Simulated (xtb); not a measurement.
BiCl3, charge +1, doublet, at a GFN2-xTB geometry (such geometries of metal compounds can be far from the true shape) (a state made from the parent by changing its charge; the spin is typed, not shown lowest). Base run: xtb 6.7.1 with GFN1-xTB.

Here is a job for xtb.
```
$ xtb mol.xyz --gfn 1 --chrg 1 --uhf 1 --json

# file mol.xyz
4

Bi    -0.00429499    -0.00067859     0.52337335
Cl    -1.83836082    -0.99665658    -0.86820175
Cl     0.06559027     2.09816710    -0.84856458
Cl     1.79374020    -1.09819741    -0.83852708
```

Variants of this job, named by their change:

```tsv
change	ΔE vs base (eV)	SCF cycles
base	0.00	10
charge = 3; multiplicity = 2	45.21	17
charge = 1; multiplicity = 4	5.62	12
charge = 2; multiplicity = 1	19.86	16
charge = 0; multiplicity = 1	-14.92	9
charge = 2; multiplicity = 3	19.92	16
charge = 1; multiplicity = 6	12.21	11
```

All states are at the same geometry, so the differences are vertical. In GFN-xTB differences between charges lack an empirical shift and aren't ionisation energies, and spin states lack spin polarisation.
